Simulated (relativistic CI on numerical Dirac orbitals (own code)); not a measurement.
## Magnetism of Md²⁺, 5f13, in a crystal field

Calculated by Dirac-Coulomb-Breit CI, KLI orbitals optimised for each configuration, model QED (radiative potential, 1s self-energy scaled to tabulated hydrogen-like ionisation energies), one configuration in a parametric crystal field, unscaled Slater integrals (own radial code).

Field parameters in Wybourne normalisation; cubic f-shell fields have B⁴₄ = √(5/14) B⁴₀ and B⁶₄ = −√(7/2) B⁶₀. The field is a parameter set, without covalency.

S is read from ⟨S²⟩ = S(S + 1).

Powder χT (cm³ K mol⁻¹) by Van Vleck's formula, with temperature-independent terms:

```tsv
Field	2 K	5 K	10 K	20 K	50 K	100 K	200 K	300 K
C2v, B20 = 620, B22 = -180, B40 = 1200, B42 = 460, B44 = 600, B60 = -950, B62 = -300, B64 = 130, B66 = 930 cm⁻¹	1.58	1.61	1.66	1.77	2	2.17	2.31	2.4
D3d, B20 = -1570, B40 = -2890, B43 = 400, B60 = 550, B63 = 720, B66 = -700 cm⁻¹	0.873	0.886	0.908	0.952	1.08	1.3	1.71	1.99
D4h, B20 = 220, B40 = 1940, B44 = 1150, B60 = -720, B64 = -50 cm⁻¹	0.729	0.76	0.811	0.913	1.22	1.66	2.12	2.3
Oh, B40 = -1900, B60 = 1180 cm⁻¹	1.14	1.15	1.16	1.18	1.25	1.36	1.58	1.8
Oh, B40 = 3440, B60 = 600 cm⁻¹	0.674	0.685	0.702	0.737	0.842	1.02	1.36	1.67
Oh, B40 = -1490, B60 = 490 cm⁻¹	1.13	1.14	1.16	1.2	1.31	1.49	1.85	2.13
```

**Question.** For Oh, B40 = -1490, B60 = 490 cm⁻¹: what effective moment follows at 300 K?

**Answer.** μ_eff = √(8χT) = 4.12 μB. The LS value g√(J(J + 1)) of the free ion's ²F°7/2 level is 4.54 μB.
